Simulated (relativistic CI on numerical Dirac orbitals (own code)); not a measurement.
**What each ingredient does to the levels of Rn¹²⁺**

Base calculation: Dirac-Coulomb-Breit CI, KLI orbitals optimised for each configuration, model QED (radiative potential, 1s self-energy scaled to tabulated hydrogen-like ionisation energies), unscaled Slater integrals.

Configuration list (outside the closed core [Kr] 4d10 4f14): 5s²5p⁶5d⁶, 5s²5p⁶5d⁵5f, 5s²5p⁶5d⁵6s, 5s²5p⁵5d⁷, 5s²5p⁶5d⁵6p, 5s²5p⁶5d⁴6s², 5s²5p⁴5d⁸, 5s²5p⁶5d⁵5g, 5s5p⁶5d⁷, 5s²5p⁶5d⁴6s6p, 5s²5p⁶5d⁵6d, 5s²5p⁶5d⁵7s, 5s²5p⁶5d⁵7p, 5p⁶5d⁸, 5s5p⁵5d⁸, 5s5p⁶5d⁵6s². Levels of other configurations are missing.

Variants: (1) QED terms removed; (2) one mean potential for all configurations. Shifts of the energy above 5s²5p⁶5d⁶ ⁵D4, in cm⁻¹, for the lowest level and the first level of each name with at least 55 % of one term (blank where a level changes its place among those of its configuration and J or its character, or is not in the variant):

```tsv
Level	Base	Δ(1)	Δ(2)
5s²5p⁶5d⁶ ⁵D4	0	0	0
5s²5p⁶5d⁶ ⁵D3	30634	-98	-105
5s²5p⁶5d⁶ ⁵D1	36283	-97	-104
5s²5p⁶5d⁶ ³G5	51472	-86	-114
5s²5p⁶5d⁶ ³H6	53109	-88	-123
5s²5p⁶5d⁶ ³H5	92675	-187	-229
5s²5p⁶5d⁶ ¹I6	100801	-186	-240
5s²5p⁶5d⁶ ³P1	105743	-170	-205
5s²5p⁶5d⁶ ¹G4	110643	-177	-221
5s²5p⁶5d⁵6s ⁵G6	482601	-1330	-1030
5s²5p⁶5d⁵6s ⁵G5	485039	-1335	-1036
5s²5p⁶5d⁵6s ⁵D0	501091	-1341	-958
```

At this charge energies of transitions that change n are usually good to better than 1 %, and those within a shell (Δn = 0) to a few per cent. Terms inside the open d or f shell come out 10 to 20 % too wide with unscaled integrals. Levels and lines within the n = 5 or 6 shells can be off by up to 10 % or somewhat more, and those that change n by about 2 %, since core polarisation is missing.

Ionisation energy from the two ground configurations alone: base 240.196 eV. The NIST ASD value (theoretical) is 240 eV.

LS names give the leading component of a level, which can be under half, so a name can repeat, a term be missing and a line seem to break the LS rules.

Timing: 3 timed runs behind this took 0.94 to 1.7 s of wall time each, on one thread (processor not recorded).
